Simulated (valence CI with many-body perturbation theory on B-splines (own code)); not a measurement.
E1 transitions of Ac LVIII

Computed by valence CI with perturbative core correlation (CI+MBPT): four valence electrons over a frozen Dirac-Fock core [Ar] 3d10, a basis of 11 s, 11 p, 9 d, 7 f, 5 g, 2 h, 1 i functions for each j, with the one-electron correlation potential Σ1, the two-electron term Σ2, the three-electron term Σ3, Breit, model QED; selected CI, second order for the rest (own B-spline code, finite nucleus).

No measured spectrum was set against this ion. As an estimate, large intervals hold to a few tenths of a per cent, small ones and those within an open d or f shell to about a per cent.

Lines 201 to 250 of 257 in falling wavelength, among levels below 962.04 eV, chosen from the strongest by gf and those to the six lowest levels. Wavelengths and rates use the calculated energies. Electric multipoles are in the length gauge, E1 and E2 with the static RPA response of the core. Weak lines are less certain than strong ones. Lines between different terms over intervals too small for the method are left out, as are lines whose strength nearly cancels. The highest levels of a list are the least certain.

Levels are named by their leading jj configuration (3d3/2^4 stands for four electrons in 3d with j = 3/2), which in mixed levels can hold well under half, so a name can repeat and another be missing. Letters in brackets count levels of one name in rising energy.

| λ vac (nm) | Upper | Lower | A (s⁻¹) | S (a.u.) with core polarisation | S without |
| --- | --- | --- | --- | --- | --- |
| 2.579 | (4s 4p1/2 4p3/2 4d3/2) J=1 [b] | (4s 4p1/2^2 4p3/2) J=2 | 3.05e+12 | 7.74e-02 | 8.15e-02 |
| 2.579 | (4s 4p1/2 4p3/2 4d3/2) J=1 [d] | (4s 4p1/2^2 4p3/2) J=1 | 5.58e+12 | 1.42e-01 | 1.49e-01 |
| 2.576 | (4s 4p1/2 4p3/2 4d5/2) J=1 [c] | (4s^2 4p1/2 4d3/2) J=2 | 3.57e+09 | 9.03e-05 | 9.46e-05 |
| 2.573 | (4s 4p1/2 4p3/2 4d3/2) J=2 [c] | (4s 4p1/2^2 4p3/2) J=2 | 4.68e+12 | 1.97e-01 | 2.07e-01 |
| 2.571 | (4s^2 4p3/2 4d3/2) J=2 | (4s^2 4p1/2 4p3/2) J=1 | 2.28e+12 | 9.56e-02 | 1.01e-01 |
| 2.568 | (4s 4p1/2 4p3/2 4d5/2) J=2 [c] | (4s^2 4p1/2 4d3/2) J=2 | 3.58e+09 | 1.50e-04 | 1.58e-04 |
| 2.563 | (4s 4p1/2 4p3/2 4d3/2) J=1 [c] | (4s 4p1/2^2 4p3/2) J=2 | 1.41e+12 | 3.52e-02 | 3.70e-02 |
| 2.559 | (4s 4p1/2 4p3/2 4d5/2) J=3 [d] | (4s^2 4p1/2 4d3/2) J=2 | 2.37e+09 | 1.37e-04 | 1.44e-04 |
| 2.558 | (4s 4p1/2 4p3/2 4d3/2) J=3 [c] | (4s 4p1/2^2 4p3/2) J=2 | 6.34e+11 | 3.67e-02 | 3.86e-02 |
| 2.558 | (4s^2 4p3/2 4d3/2) J=1 | (4s^2 4p1/2 4p3/2) J=1 | 4.11e+12 | 1.02e-01 | 1.07e-01 |
| 2.558 | (4s^2 4p3/2 4d3/2) J=0 | (4s^2 4p1/2 4p3/2) J=1 | 4.49e+12 | 3.71e-02 | 3.91e-02 |
| 2.555 | (4s 4p1/2 4p3/2 4d3/2) J=0 [b] | (4s 4p1/2^2 4p3/2) J=1 | 4.43e+12 | 3.65e-02 | 3.84e-02 |
| 2.555 | (4s 4p1/2 4p3/2 4d3/2) J=2 [d] | (4s 4p1/2^2 4p3/2) J=1 | 3.75e+12 | 1.54e-01 | 1.62e-01 |
| 2.551 | (4s^2 4p1/2 4d3/2) J=1 | (4s^2 4p1/2^2) J=0 | 6.29e+12 | 1.55e-01 | 1.63e-01 |
| 2.545 | (4s 4p1/2 4p3/2 4d5/2) J=2 [d] | (4s^2 4p1/2 4d3/2) J=2 | 9.39e+09 | 3.82e-04 | 4.02e-04 |
| 2.508 | (4s^2 4d3/2^2) J=2 | (4s^2 4p1/2 4d3/2) J=2 | 4.18e+12 | 1.63e-01 | 1.71e-01 |
| 2.489 | (4s 4p1/2 4p3/2 4d5/2) J=2 [a] | (4s 4p1/2^2 4p3/2) J=1 | 3.92e+08 | 1.49e-05 | 1.56e-05 |
| 2.481 | (4s 4p1/2 4p3/2 4d3/2) J=1 [d] | (4s 4p1/2^2 4p3/2) J=2 | 1.65e+10 | 3.72e-04 | 3.92e-04 |
| 2.459 | (4s 4p1/2 4p3/2 4d3/2) J=2 [d] | (4s 4p1/2^2 4p3/2) J=2 | 1.27e+11 | 4.68e-03 | 4.92e-03 |
| 2.422 | (4s 4p1/2 4p3/2 4d5/2) J=1 [a] | (4s 4p1/2^2 4p3/2) J=1 | 3.74e+11 | 7.87e-03 | 8.29e-03 |
| 2.408 | (4s 4p1/2 4p3/2 4d5/2) J=2 [b] | (4s 4p1/2^2 4p3/2) J=1 | 1.07e+11 | 3.67e-03 | 3.86e-03 |
| 2.398 | (4s 4p1/2 4p3/2 4d5/2) J=2 [a] | (4s 4p1/2^2 4p3/2) J=2 | 3.26e+10 | 1.11e-03 | 1.17e-03 |
| 2.367 | (4s^2 4p3/2 4d5/2) J=2 | (4s^2 4p1/2 4p3/2) J=2 | 2.67e+09 | 8.75e-05 | 9.19e-05 |
| 2.367 | (4s 4p1/2 4p3/2 4d5/2) J=1 [b] | (4s 4p1/2^2 4p3/2) J=1 | 4.18e+10 | 8.20e-04 | 8.65e-04 |
| 2.365 | (4s 4p1/2 4p3/2 4d5/2) J=3 [a] | (4s 4p1/2^2 4p3/2) J=2 | 1.48e+11 | 6.75e-03 | 7.10e-03 |
| 2.342 | (4s^2 4p3/2 4d5/2) J=2 | (4s^2 4p1/2 4p3/2) J=1 | 5.19e+09 | 1.65e-04 | 1.73e-04 |
| 2.339 | (4s 4p1/2 4p3/2 4d5/2) J=3 [b] | (4s 4p1/2^2 4p3/2) J=2 | 1.15e+11 | 5.07e-03 | 5.33e-03 |
| 2.336 | (4s 4p1/2 4p3/2 4d5/2) J=1 [a] | (4s 4p1/2^2 4p3/2) J=2 | 4.44e+09 | 8.39e-05 | 8.88e-05 |
| 2.332 | (4s 4p1/2 4p3/2 4d5/2) J=1 [c] | (4s 4p1/2^2 4p3/2) J=1 | 3.30e+09 | 6.20e-05 | 6.56e-05 |
| 2.329 | (4s 4p1/2 4p3/2 4d5/2) J=0 | (4s 4p1/2^2 4p3/2) J=1 | 4.52e+11 | 2.82e-03 | 2.96e-03 |
| 2.325 | (4s 4p1/2 4p3/2 4d5/2) J=2 [c] | (4s 4p1/2^2 4p3/2) J=1 | 1.15e+08 | 3.58e-06 | 3.79e-06 |
| 2.323 | (4s 4p1/2 4p3/2 4d5/2) J=2 [b] | (4s 4p1/2^2 4p3/2) J=2 | 6.68e+10 | 2.06e-03 | 2.17e-03 |
| 2.307 | (4s 4p1/2 4p3/2 4d5/2) J=2 [d] | (4s 4p1/2^2 4p3/2) J=1 | 2.75e+10 | 8.33e-04 | 8.76e-04 |
| 2.298 | (4s 4p1/2 4p3/2 4d5/2) J=3 [c] | (4s 4p1/2^2 4p3/2) J=2 | 4.38e+10 | 1.84e-03 | 1.94e-03 |
| 2.297 | (4s^2 4p3/2 4d5/2) J=3 | (4s^2 4p1/2 4p3/2) J=2 | 1.95e+10 | 8.18e-04 | 8.61e-04 |
| 2.284 | (4s 4p1/2 4p3/2 4d5/2) J=1 [b] | (4s 4p1/2^2 4p3/2) J=2 | 3.89e+10 | 6.87e-04 | 7.22e-04 |
| 2.279 | (4s^2 4p3/2 4d5/2) J=1 | (4s^2 4p1/2 4p3/2) J=2 | 2.40e+10 | 4.20e-04 | 4.40e-04 |
| 2.276 | (4s^2 4d3/2^2) J=2 | (4s 4p1/2^2 4p3/2) J=1 | 6.60e+09 | 1.92e-04 | 2.02e-04 |
| 2.256 | (4s^2 4p3/2 4d5/2) J=1 | (4s^2 4p1/2 4p3/2) J=1 | 9.76e+09 | 1.66e-04 | 1.75e-04 |
| 2.252 | (4s 4p1/2 4p3/2 4d5/2) J=1 [c] | (4s 4p1/2^2 4p3/2) J=2 | 1.71e+09 | 2.90e-05 | 3.00e-05 |
| 2.246 | (4s 4p1/2 4p3/2 4d5/2) J=2 [c] | (4s 4p1/2^2 4p3/2) J=2 | 6.20e+09 | 1.73e-04 | 1.82e-04 |
| 2.239 | (4s 4p1/2 4p3/2 4d5/2) J=3 [d] | (4s 4p1/2^2 4p3/2) J=2 | 3.20e+10 | 1.24e-03 | 1.31e-03 |
| 2.228 | (4s 4p1/2 4p3/2 4d5/2) J=2 [d] | (4s 4p1/2^2 4p3/2) J=2 | 9.26e+10 | 2.53e-03 | 2.66e-03 |
| 2.200 | (4s^2 4d3/2^2) J=2 | (4s 4p1/2^2 4p3/2) J=2 | 4.03e+08 | 1.06e-05 | 1.11e-05 |
| 1.962 | (4s 4p1/2^2 4f5/2) J=2 | (4s^2 4p1/2 4p3/2) J=2 | 1.29e+09 | 2.40e-05 | 2.52e-05 |
| 1.958 | (4s 4p1/2^2 4f5/2) J=3 | (4s^2 4p1/2 4p3/2) J=2 | 2.80e+08 | 7.26e-06 | 7.62e-06 |
| 1.945 | (4s 4p1/2^2 4f5/2) J=2 | (4s^2 4p1/2 4p3/2) J=1 | 3.70e+08 | 6.72e-06 | 7.04e-06 |
| 1.895 | (4s 4p1/2^2 4f7/2) J=3 | (4s^2 4p1/2 4p3/2) J=2 | 4.55e+08 | 1.07e-05 | 1.12e-05 |
| 1.876 | (4s 4p3/2^3) J=2 | (4s^2 4p1/2 4p3/2) J=2 | 2.63e+09 | 4.29e-05 | 4.48e-05 |
| 1.861 | (4s 4p3/2^3) J=2 | (4s^2 4p1/2 4p3/2) J=1 | 2.35e+09 | 3.74e-05 | 3.92e-05 |

The run behind this took 3.9 min (wall time) on one thread of Arm Neoverse V1. The host was shared, so the time is rough.
